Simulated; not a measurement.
A made-up structure of C2H4SSi, closed shell:

```
8
angstrom
S 0.1325 2.2664 0.2739
C 0.0928 0.5498 0.2224
C 0.4088 -0.4394 1.0658
Si -0.2043 -1.0904 -0.4937
H -0.3445 2.4846 -0.9611
H -0.4489 -2.4791 -0.6608
H 0.6987 -1.6425 -1.5326
H -1.5827 -1.6161 -0.6466
```

It is relaxed with PBE-D4/def2-SVP and then PBE0-D4/def2-TZVP. Atoms count as bonded within 1.22 times the sum of their covalent radii (H–H: 0.88 Å). The end point is not checked to be a true minimum.

Q: Does its bonding change? (A judgement: the text doesn't fix the answer.)

A: Computed: Yes. Formed: none; broken: C2–Si4.

Where it ends: The first stage lowers the energy by 4.49 eV in 17 steps. It ends as C₂H₄SSi ([SiH3]C#CS):
S1  (0.279, 2.570, 0.836)
C2  (0.042, 1.037, 0.206)
C3  (-0.115, -0.110, -0.159)
Si4  (-0.349, -1.824, -0.713)
H5  (0.122, 3.244, -0.319)
H6  (0.060, -2.739, 0.381)
H7  (0.487, -2.079, -1.913)
H8  (-1.774, -2.066, -1.051)
(Å)

For scale, one of the runs: PBE0-D4/def2-TZVP relaxation, 160 basis functions, launched by `dft run in.yaml --threads 2 --pin off --events-out ev --progress --plain --max-ram 4352MiB`. The run took about 21 s on 2 CPU threads of an Intel Xeon Platinum 8488C (shared host).
